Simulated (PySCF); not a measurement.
CH2BNO3, SMILES O=C=NB(O)O. Heavy atoms are numbered as in [B:1]([N:2]=[C:3]=[O:4])([OH:5])[OH:7]. Hydrogens are named by the atom that carries them.

Geometry optimised at ωB97X-D3(BJ)/def2-SVP. This is a generated structure with no PubChem entry under its InChIKey; it may be hypothetical. The values are those of a single conformer.

These are PBE/def2-TZVP in PySCF values and carry that method's errors.

ESP charges are fitted to the potential on shells at 1.4 to 2.0 van der Waals radii. Atomic charges (e), one atom of each kind:

| atom | Löwdin | Mulliken | meta-Löwdin | IAO | ESP fit |
|---|---|---|---|---|---|
| B1 | -1.03 | 0.21 | 0.45 | 0.53 | 0.77 |
| N2 | 0.28 | -0.11 | -0.30 | -0.37 | -0.67 |
| C3 | -0.34 | 0.15 | 0.44 | 0.49 | 0.65 |
| O4 | 0.20 | -0.18 | -0.33 | -0.34 | -0.37 |
| O5 (OH) | 0.23 | -0.35 | -0.49 | -0.53 | -0.60 |
| H on O5 | 0.21 | 0.32 | 0.36 | 0.38 | 0.41 |

Computed Mayer and Wiberg (Löwdin basis) orders of the bonds:
| bond | Mayer | Wiberg |
|---|---|---|
| B1–N2 | 1.06 | 1.39 |
| N2–C3 | 2.15 | 2.39 |
| C3–O4 | 2.12 | 2.83 |
| B1–O5 | 1.41 | 2.01 |
| B1–O7 | 1.41 | 2.01 |
